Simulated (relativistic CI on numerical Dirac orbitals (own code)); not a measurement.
## No³⁺: 5d photoemission

Computed with this model: Dirac-Coulomb-Breit CI, KLI orbitals optimised for each configuration, a model potential for QED, valence Slater integrals scaled by 0.8, multiplet model of photoemission in the sudden approximation; configurations [Rn] 5f13 → [Xe] 4f14 5d9 5f13 6s2 6p6; 300 K; Lorentzian 0.8 eV and Gaussian 0.6 eV FWHM. Energies are those of the free ion, without screening or charge transfer. The energies are binding energies and can lie tens of eV above those of solids. S is read from ⟨S²⟩ = S(S + 1).

free ion: ground-state S = 0.50, centroid 194.77 eV. Peaks (eV, height): 184.2 (100), 187.5 (36), 189.1 (53), 191.9 (87), 204.4 (72), 206.1 (46), 208.2 (68).

Strongest unbroadened transitions for free ion:

```
Energy (eV)  Relative strength
     184.11              100.0
     185.10               66.7
     187.46               32.2
     189.02               33.4
     189.29               19.4
     189.44                4.9
     191.41                6.4
     191.52               35.9
     191.98               13.1
     192.10               61.0
     193.29                9.6
     202.75                3.3
     204.22               63.6
     205.07               50.8
     205.32                2.6
     206.20               35.8
     208.20               74.9
     209.34                1.6
```
